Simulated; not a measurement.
Harmonic frequencies (cm⁻¹) at PBE0-D4/def2-TZVP from the program: 71, 87, 119, 164, 181, 210, 248, 468, 504, 522, 662, 693, 723, 743, 883, 893, 934, 971, 973, 1271, 1338, 1442, 1446, 1451, 1470, 2206, 2212, 3052, 3054, 3137, 3146, 3149, 3160.

Each molecule was computed in one conformer, which needn't be the lowest.

(1) Which molecule is it?
A. `C[SiH2]SSC`
B. `CCSS[SiH3]`
C. `CS[SiH](C)S`
D. `[SiH3]CSCS`

Results:

(1) A.

Wall times of runs on species here: PBE0-D4/def2-TZVP vibrational analysis (4 runs), 88 s to 9.5 min each. They ran on 2 to 4 threads of various AMD EPYC, Arm Neoverse and Intel Xeon processors (where recorded), plus one NVIDIA H100 GPU for one of the runs. Some shared hosts and GPUs; development build.
